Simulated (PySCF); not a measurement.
Someone meant to run CCSD/6-31G (PySCF) on CH4Si, charge +1, doublet, at a GFN2-xTB geometry (a state made from the parent by changing its charge; the spin is typed, not shown lowest).

PySCF was given this input:
```python
from pyscf import gto, scf, cc

mol = gto.Mole()
mol.atom = '''
    C    -1.228225   -0.063930   -0.031558
    Si    0.596425    0.031045    0.015325
    H    -1.867867    0.793920    0.156218
    H    -1.764949   -0.983012   -0.249560
    H     1.385252   -1.170294    0.242832
    H     1.266964    1.308345   -0.174685
'''
mol.basis = '6-31g'
mol.charge = 1
mol.spin = 1
mol.verbose = 4
mol.build()

mf = scf.UHF(mol)
mf.kernel()

mycc = cc.CCSD(mf)
mycc.max_cycle = 3
mycc.kernel()
print('E(CCSD) = %.10f' % mycc.e_tot)
mf.analyze()
```

It wrote (shortened):

```
 ** Mulliken pop alpha/beta on meta-lowdin orthogonal AOs **
 ** Mulliken pop       alpha | beta **
pop of  0 C 1s        0.99999 | 0.99999
pop of  0 C 2s        0.59917 | 0.54196
pop of  0 C 3s        0.00056 | 0.00127
pop of  0 C 2px       0.59877 | 0.56785
pop of  0 C 2py       0.63666 | 0.55315
pop of  0 C 2pz       0.79066 | 0.03434
pop of  0 C 3px       0.00145 | 0.00175
pop of  0 C 3py       0.00167 | 0.00172
pop of  0 C 3pz       0.00537 | 0.00005
pop of  1 Si 1s        1.00000 | 1.00000
pop of  1 Si 2s        0.99996 | 0.99996
pop of  1 Si 3s        0.55020 | 0.54744
pop of  1 Si 4s        0.00654 | 0.00819
pop of  1 Si 2px       1.00000 | 1.00000
pop of  1 Si 2py       1.00000 | 1.00000
pop of  1 Si 2pz       1.00000 | 0.99999
pop of  1 Si 3px       0.38016 | 0.40355
pop of  1 Si 3py       0.45204 | 0.44150
pop of  1 Si 3pz       0.19917 | 0.01748
pop of  1 Si 4px       0.01364 | 0.01576
pop of  1 Si 4py       0.01551 | 0.01535
pop of  1 Si 4pz       0.00075 | 0.00053
pop of  2 H 1s        0.37877 | 0.42230
pop of  2 H 2s        0.00598 | 0.00583
pop of  3 H 1s        0.37877 | 0.42230
pop of  3 H 2s        0.00598 | 0.00583
pop of  4 H 1s        0.48708 | 0.49408
pop of  4 H 2s        0.00204 | 0.00187
pop of  5 H 1s        0.48708 | 0.49408
pop of  5 H 2s        0.00204 | 0.00187
In total            12.00000 | 11.00000
 ** Mulliken atomic charges   ( Nelec_alpha | Nelec_beta ) **
charge of  0C =     -0.33639  (     3.63430      2.70208 )
charge of  1Si =      0.93229  (     6.61797      6.44975 )
charge of  2H =      0.18713  (     0.38474      0.42813 )
charge of  3H =      0.18713  (     0.38474      0.42813 )
charge of  4H =      0.01493  (     0.48912      0.49595 )
charge of  5H =      0.01493  (     0.48912      0.49595 )

WARN: System has nonzero charge 1; the dipole moment is origin-dependent.
Location of origin: [0. 0. 0.]

Dipole moment(X, Y, Z, Debye):  0.88855,  0.04625,  0.02283
```

Problem. What went wrong, and how is it mended?

Solution. mycc.max_cycle is too small. The run doesn't converge: `UCCSD not converged`. Mend: leave the default.
```diff
 mycc = cc.CCSD(mf)
-mycc.max_cycle = 3
 mycc.kernel()
```
The mended run converges to -328.86830 Eh.
